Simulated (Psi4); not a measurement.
Input for Psi4:
```
memory 2 GB

molecule mol {
-1 2
  C    -0.068600    0.010300    0.007200
  F     1.272400   -0.191100   -0.132900
  H    -0.326100   -0.144400    1.055800
  H    -0.290900    1.033000   -0.300300
  H    -0.586800   -0.707800   -0.629800
}

set basis 6-311g**
set reference uhf

energy('scf')
print_variables()
```

What is the computed total energy (HF/6-311G** run with Psi4)?

-138.9246 Eh

Give the number of basis functions at the level HF/6-311G**.

54

What is the computed nuclear repulsion energy (HF/6-311G**)?

37.7476 Eh

A gas-phase anion may not be bound at this level; its values then depend on the basis.

These values belong to the state on which the SCF converged, which isn't shown to be the lowest.
